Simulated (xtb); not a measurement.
xtb input:

```bash
xtb mol.xyz --gfn 2 --ohess tight --chrg 0 --uhf 1
```
mol.xyz:
```
14

C      1.96435132    -0.74052020    -0.17498787
C      0.83355339    -0.02108476    -0.23447877
C      0.81122153     1.53514021    -0.21383140
C     -0.45114079    -0.64104168    -0.50644102
C     -1.34241064    -0.54741323     0.73617070
H      1.85791718    -1.81182696    -0.26489607
H      0.18775602     1.94446603    -0.96388240
H      1.79972772     1.98397100    -0.25933633
H      0.44142478     1.84085307     0.75724110
H     -0.98759417    -0.17203627    -1.29414507
H     -0.36451816    -1.68118311    -0.69448376
H     -1.60668644     0.49403804     0.96890768
H     -0.88900127    -0.97474528     1.61723165
H     -2.35023146    -1.07872704     0.60280144
```

Which total energy does the run end on?

-15.16608 Eh (GFN2-xTB).
